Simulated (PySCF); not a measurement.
Highest harmonic wavenumber (cm⁻¹) of eight silicon and germanium compounds: PBE-D3(BJ) beside TPSSh-D3(BJ), computed with PySCF for isolated molecules in the bases named; differences from unrounded values. The eight are the first of their class met in an unordered collection, after screening for sound electronic states; none was chosen by its value. Each level has its own optimised geometry.

```json
[
 {"molecule": "C3H11NOSi, SMILES CC(C)O[SiH2]N", "basis": "def2-SVP", "TPSSh-D3(BJ)": "3651", "PBE-D3(BJ)": "…", "difference": "…"},
 {"molecule": "chloro(ethenylsilyl)silane (C2H7ClSi2), SMILES C=C[SiH2][SiH2]Cl", "basis": "def2-SVP", "TPSSh-D3(BJ)": "3211", "PBE-D3(BJ)": "3144", "difference": "-67"},
 {"molecule": "C₃H₆GeO, SMILES C#CC[O][GeH3]", "basis": "def2-SVP", "TPSSh-D3(BJ)": "3473", "PBE-D3(BJ)": "3408", "difference": "-65"},
 {"molecule": "3-silylpropanenitrile (C3H7NSi), SMILES N#CCC[SiH3]", "basis": "def2-SVP", "TPSSh-D3(BJ)": "3099", "PBE-D3(BJ)": "…", "difference": "…"},
 {"molecule": "CH₅F₂NSi₂, SMILES F[SiH2]/C=N/[SiH2]F", "basis": "def2-SVP", "TPSSh-D3(BJ)": "2954", "PBE-D3(BJ)": "2870", "difference": "-83"},
 {"molecule": "Si(F)2(SiH3)2 (F2H6Si3), SMILES F[Si]([SiH3])([SiH3])F", "basis": "def2-SVP", "TPSSh-D3(BJ)": "2263", "PBE-D3(BJ)": "2177", "difference": "-86"},
 {"molecule": "1,3-oxasiletane-2,4-dione (C2H2O3Si), SMILES O=C1OC(=O)[SiH2]1", "basis": "def2-SVP", "TPSSh-D3(BJ)": "2309", "PBE-D3(BJ)": "2212", "difference": "-97"},
 {"molecule": "C4H10Si2, SMILES C#CCC([SiH3])[SiH3]", "basis": "def2-SVP", "TPSSh-D3(BJ)": "3473", "PBE-D3(BJ)": "…", "difference": "…"}
]
```

Task: Complete the blanks. (Estimate from the structure and the level; the computed values follow.)

Result: 
- 3-silylpropanenitrile (C3H7NSi), SMILES N#CCC[SiH3], PBE-D3(BJ): 3047
- 3-silylpropanenitrile (C3H7NSi), SMILES N#CCC[SiH3], difference: -52
- C4H10Si2, SMILES C#CCC([SiH3])[SiH3], PBE-D3(BJ): 3409
- C4H10Si2, SMILES C#CCC([SiH3])[SiH3], difference: -64
- C3H11NOSi, SMILES CC(C)O[SiH2]N, PBE-D3(BJ): 3595
- C3H11NOSi, SMILES CC(C)O[SiH2]N, difference: -55

PBE-D3(BJ) lies below TPSSh-D3(BJ) in 8 and above it in 0 of the eight; the mean signed difference is -71 and the largest -97 cm⁻¹.
